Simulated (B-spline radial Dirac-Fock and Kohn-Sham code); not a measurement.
These are calculated numbers from a radial B-spline solver; the model is independent-particle rates on relativistic LDA orbitals of the hole state (multipoles up to L = 3, Coulomb Auger matrix elements, transition energies from Dirac-Fock). Free neutral atoms.

**Question.** Order these holes by fluorescence yield, smallest first.
A. Te M5 (3d5/2)
B. Lv K (1s)
C. Sm L2 (2p1/2)
D. Es L3 (2p3/2)
E. Co K (1s)

**Answer.** A (0.000320), C (0.153), E (0.384), D (0.503), B (0.983).

**Question.** Order these holes by fluorescence yield, smallest first.
A. Pm M4 (3d3/2)
B. U L2 (2p1/2)
C. Kr M5 (3d5/2)
D. Cm M5 (3d5/2)
E. Ts K (1s)

**Answer.** C (7.82e-05), A (0.00362), D (0.0532), B (0.497), E (0.982).

**Question.** Order these holes by fluorescence yield, smallest first.
A. Sb K (1s)
B. Pa L2 (2p1/2)
C. Ru M5 (3d5/2)
D. Ds L3 (2p3/2)
E. Xe M4 (3d3/2)

**Answer.** C (0.000229), E (0.000463), B (0.484), D (0.588), A (0.868).
